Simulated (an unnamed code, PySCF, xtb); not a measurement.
Reaction R1 + R2 → P1, each structure at its B3LYP-D3(BJ)/def2-TZVP stationary point, reached from a drawn start (curvature not checked).
R1: C2H6O (SMILES COC), charge 0, multiplicity 1.
P1, C2H8O2 (SMILES COC.O) (charge 0, multiplicity 1):
```
atom    x (Å)    y (Å)    z (Å)
----  -------  -------  -------
C      1.1952  -0.1920   0.7227
O     -0.0102   0.4536   0.3501
C     -1.1631  -0.2614   0.7602
H      1.2617  -1.1912   0.2777
H      1.2691  -0.2806   1.8125
H      2.0167   0.4187   0.3537
H     -1.1853  -1.2629   0.3159
H     -2.0305   0.3001   0.4191
H     -1.1965  -0.3541   1.8517
H     -0.0385   0.5814  -1.5187
O     -0.0446   0.4525  -2.4831
H     -0.0739   1.3359  -2.8618
```
R2, H2O (SMILES O) (charge 0, multiplicity 1, Z-matrix in Å and degrees):
```
O
H 1 0.9627
H 1 0.9627 2 105.24
```

```
level                                                     reaction energy (meV)  minus MP2/CBS(aug-cc-pVTZ, aug-cc-pVQZ) + ΔCCSD(T)/aug-cc-pVTZ
--------------------------------------------------------  ---------------------  --------------------------------------------------------------
GFN1-xTB                                                                 -180.4                                                            80.2
HF/aug-cc-pVQZ                                                           -134.8                                                           125.7
PBE-D3(BJ)/def2-TZVPPD                                                   -265.2                                                            -4.6
PBE-D4/def2-TZVPPD                                                       -262.0                                                            -1.4
BLYP-D4/def2-TZVPPD                                                      -252.9                                                             7.6
revPBE-D4/def2-TZVPPD                                                    -228.7                                                            31.8
r2SCAN-D3(BJ)/def2-TZVPPD                                                -262.5                                                            -1.9
CAM-B3LYP/def2-TZVPPD                                                    -241.6                                                            19.0
wB97M-V/def2-TZVPPD                                                      -248.7                                                            11.8
MP2/aug-cc-pVQZ                                                          -268.8                                                            -8.2
SCS-MP2/aug-cc-pVDZ                                                      -265.1                                                            -4.6
SCS-MP2/aug-cc-pVQZ                                                      -240.5                                                            20.1
CCSD/aug-cc-pVTZ                                                         -252.7                                                             7.8
MP2/CBS(aug-cc-pVTZ, aug-cc-pVQZ) + ΔCCSD(T)/aug-cc-pVTZ                 -260.5                                                             0.0
```

 The comparison column counts from a level with limits of its own.

P less R. No zero-point or thermal terms. One arrangement of each flexible species, with no search for the lowest. No counterpoise correction.

Correlated levels freeze the cores. CBS(a, b) extrapolates the correlation energy as X⁻³ and adds the Hartree–Fock energy of set b.

Programs: unnamed code; PySCF for the D3/D4 terms; xtb for the GFN methods. No computed number here is a measurement.
